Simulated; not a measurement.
All-electron atom: Bk8+ in [Xe] 4f14 5d9 5f4 6s2 6p6 (not the ground configuration). All-electron calculation, scalar-relativistic Kohn-Sham, LDA (Slater exchange, Perdew-Wang correlation), spin-polarised, spherical densities, finite nucleus; open shells are filled with parallel spins first (spin-orbit coupling, left out, can overturn this in heavy ions); Fermi nuclear charge, rms radius 5.82 fm (estimated from 0.836 A^(1/3) + 0.57 fm). Program: a radial shooting solver on a logarithmic mesh with Libxc functionals.

Unscreened Slater integrals over Kohn-Sham orbitals (hartree). They are taken over the spin-up orbitals.

F0(5f,5f): 0.92585
F2(5f,5f): 0.47686
F4(5f,5f): 0.31815
F6(5f,5f): 0.23623
F0(5f,6p): 0.72425
F2(5f,6p): 0.31982
G2(5f,6p): 0.17529
G4(5f,6p): 0.13827
F0(5f,6s): 0.80651
G3(5f,6s): 0.23112
F0(5f,5d): 1.0249
F2(5f,5d): 0.51478
F4(5f,5d): 0.34115
G1(5f,5d): 0.62969
G3(5f,5d): 0.39450
G5(5f,5d): 0.28381
F0(6p,6p): 0.63617
F2(6p,6p): 0.35115
F0(6p,6s): 0.67991
G1(6p,6s): 0.43094
F0(6p,5d): 0.76183
F2(6p,5d): 0.27609
G1(6p,5d): 0.079898
G3(6p,5d): 0.079062
F0(6s,6s): 0.74037
F0(6s,5d): 0.86081
G2(6s,5d): 0.15015
F0(5d,5d): 1.1691
F2(5d,5d): 0.62057
F4(5d,5d): 0.42498

Derived for the open shells (J is the average intra-shell exchange parameter used in DFT+U). 5d: Racah B = F2/49 - 5 F4/441 = 0.007846 hartree, C = 35 F4/441 = 0.03373 hartree, C/B = 4.30, F4/F2 = 0.685, J = (F2 + F4)/14 = 0.07468 hartree. 5f: F4/F2 = 0.667, F6/F2 = 0.495, J = (286 F2 + 195 F4 + 250 F6)/6435 = 0.04001 hartree.

The calculation behind this took 0.25 s of wall time on one thread (processor not recorded).
